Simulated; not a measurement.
Input (wB97X-V/def2-TZVPD):

Input:
```yaml
crystal:
  periodic: [false, false, false]
  atoms:
    - {symbol: Cs, position_ang: [-0.00000000, -0.00000000, -1.52813754]}
    - {symbol: Br, position_ang: [0.00000000, 0.00000000, 2.40135899]}
basis:
  gaussian:
    orbitals: def2-TZVPD
hamiltonian:
  xc: {name: wB97X-V}
total_charge: 1
magnetization: {spin_polarized: true, initial_magnetization: 1}
output: {forces: true}
```

End of the output:

```
integrals: 0.07 GiB planned
765 factors; their error is unknown
integrals: 0.10 GiB planned
236 factors; integrals over basis functions are off by at most 3.0e-5 eV
mean field: 0.71 GiB planned
mean field evaluation 1: about -70581.3076 eV, gradient 1.6e1 eV
mean field evaluation 2: about -70582.3196 eV, gradient 1.2e1 eV
mean field evaluation 4: about -70582.5455 eV, gradient 1.8e-1 eV
mean field evaluation 8: about -70582.7598 eV, gradient 2.9e-3 eV
mean field evaluation 16: about -70582.7598 eV, gradient 1.1e-5 eV
mean field -70582.75981830 eV, -2593.8685806097 hartree, gradient 1.1e-5 eV, S^2 0.752436; 1 other end points of the search recorded, 0 dependent functions left out
the calculation of the forces begins
reference -70582.75981646 eV, -2593.8685805420 hartree; 22, 21 occupied and 67, 68 virtual orbitals, 765 factors
Total energy: -70582.75981646 eV, -2593.8685805420 hartree
Atom 0 at    -0.000000    -0.000000    -1.528138 Å, force    -0.000000    -0.000000     0.043735 eV/Å
Atom 1 at     0.000000     0.000000     2.401359 Å, force     0.000000    -0.000000    -0.043735 eV/Å
Dipole moment:     0.000000     0.000000    -1.290654 e Å
```
